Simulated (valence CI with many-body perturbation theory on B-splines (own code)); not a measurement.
The numbers below are computed, except where a source is named.
# Sensitivity of CI+MBPT for Md LXXXVIII

Method: configuration interaction combined with many-body perturbation theory (CI+MBPT): four valence electrons over a frozen Dirac-Fock core [Ne], radial functions for each j: 6 s, 6 p, 5 d, 3 f, 1 g, with the one-electron correlation potential Σ1, the two-electron term Σ2, the three-electron term Σ3, Breit, model QED; selected CI, second order for the rest, scaled by the run's own slope (own B-spline code, finite nucleus).

No measured spectrum was set against this ion. As an estimate, large intervals hold to a few tenths of a per cent, small ones and those within an open d or f shell to about a per cent.

The reference run has the lowest level (3s^2 3p1/2^2) J=0 and an ionisation energy of 14565.7 eV. Its largest variational space holds 9971 state functions.

Levels are named by their leading jj configuration (3d3/2^4 stands for four electrons in 3d with j = 3/2), which in mixed levels can hold well under half, so a name can repeat and another be missing.

```
                 Level  Reference (cm⁻¹)  Shift (cm⁻¹)
(3s^2 3p1/2 3p3/2) J=1          13539300         -6799
(3s^2 3p1/2 3p3/2) J=2          13638500         -6341
(3s 3p1/2^2 3p3/2) J=2          15864700         -2955
(3s 3p1/2^2 3p3/2) J=1          16121700          -831
(3s^2 3p1/2 3d3/2) J=2          16176100          -411
(3s^2 3p1/2 3d3/2) J=1          16818300         +7585
(3s 3p1/2^2 3d3/2) J=1          18562000         +4394
(3s 3p1/2^2 3d3/2) J=2          18657900         +4962
(3s^2 3p1/2 3d5/2) J=2          19165400           +40
(3s^2 3p1/2 3d5/2) J=3          19197200          -693
(3s 3p1/2^2 3d5/2) J=3          21497500         +4150
(3s 3p1/2^2 3d5/2) J=2          21676200         +4877
```

The ionisation energy moves by -1.6 eV.

Q: Which of these changes was made?
A. highest l in the core sums 6 → 2
B. scale of Σ1 1 → 0; scale of Σ2 1 → 0; three-electron term on → off
C. Breit term on → off

A: B. scale of Σ1 1 → 0; scale of Σ2 1 → 0; three-electron term on → off.

Cost: 4 timed runs behind this needed 9.8 to 13 s of wall time each, on one thread of Arm Neoverse V1. The hosts were shared with other jobs.
